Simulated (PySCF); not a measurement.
Geometries of 2 isomers of C3H10Ge, from PBE0-D3(BJ)/def2-SVP geometry optimisation, gas phase in PySCF 2.14.0. One conformer each, no zero-point energy, no frequencies.

Question: Which isomer lies lower at this level?
A.
```xyz
14
angstrom
C     -0.199    1.779   -0.473
Ge     0.083    0.106    0.500
C      1.645   -0.826   -0.222
C     -1.503   -1.028    0.341
H      0.678    2.437   -0.381
H     -0.367    1.576   -1.542
H     -1.076    2.316   -0.082
H      0.331    0.426    1.995
H      1.856   -1.739    0.353
H      1.468   -1.111   -1.270
H      2.535   -0.181   -0.186
H     -1.700   -1.263   -0.716
H     -2.388   -0.520    0.753
H     -1.364   -1.974    0.885
```
B.
```xyz
14
angstrom
C      1.550   -0.207    0.693
C      0.934   -0.043   -0.687
C     -0.526   -0.485   -0.774
Ge    -1.772    0.544    0.344
H      2.609    0.092    0.699
H      1.496   -1.254    1.032
H      1.032    0.407    1.448
H      1.527   -0.620   -1.419
H      1.017    1.012   -1.003
H     -0.625   -1.548   -0.495
H     -0.891   -0.402   -1.811
H     -1.688    0.138    1.828
H     -1.446    2.049    0.234
H     -3.219    0.315   -0.134
```

Answer: A. That is `[CH3][GeH]([CH3])[CH3]`, 13.0 kcal/mol below the other.

```
                SMILES         atoms numbered as above       E (Eh)  relative (kcal/mol)  relative (kJ/mol)  dipole (D)
[CH3][GeH]([CH3])[CH3]  [CH3:1][GeH:2]([CH3:3])[CH3:4]  -2196.60198                  0.0                0.0        0.55
         CC[CH2][GeH3]   [CH3:1][CH2:2][CH2:3][GeH3:4]  -2196.58121                 13.0               54.5        0.89
```

Run times: of two timed runs behind this (PBE0-D3(BJ)/def2-SVP geometry optimisation; inputs of 14 atoms), the shorter took 21 s of wall time and the longer 26 s, on one thread (processor not recorded).
